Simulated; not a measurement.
C2H5CuN2⁺, that is Cu(NCMe)(NH2) with one electron fewer. Charge 1, multiplicity 2. Geometry PBE-D4/def2-SVP, that of the neutral singlet; atoms count from 1.

```xyz
10

Cu    1.5252   -0.8382    0.0976
N    -0.1025   -0.0577   -0.0256
C    -1.1464    0.4774   -0.1020
C    -2.4339    1.1400   -0.1882
H    -3.2422    0.4067   -0.3897
H    -2.4295    1.8901   -1.0055
H    -2.6648    1.6634    0.7624
N     3.1153   -1.7140    0.1997
H     3.8122   -1.3544   -0.4706
H     3.5666   -1.6133    1.1219
```

(1) Estimate the Mulliken populations from the PBE0/def2-TZVP orbitals of the program.

(2) Where does the spin sit?

(3) And the Mayer bond orders between bonded heavy atoms (over 0.3)?

## Answers

(1) 
```
atom  charge (e)  spin (α − β)  d electrons
 Cu1        0.12          0.22         9.68
  N2        0.08         -0.02            –
  C3        0.09          0.01            –
  C4       -0.25          0.00            –
  H5        0.21          0.00            –
  H6        0.21          0.00            –
  H7        0.21          0.00            –
  N8       -0.28          0.83            –
  H9        0.30         -0.02            –
 H10        0.30         -0.02            –
```
Mulliken values and Mayer orders depend strongly on the basis.

(2) Summed by element: Cu 0.22, N 0.81, C 0.01, H -0.04, of 1 unpaired in all. Largest on single atoms: N8 0.83, Cu1 0.22, N2 -0.02.

(3) Cu1–N2 0.88 (1.81 Å); Cu1–N8 1.05 (1.82 Å); N2–C3 2.52 (1.18 Å); C3–C4 1.02 (1.45 Å).
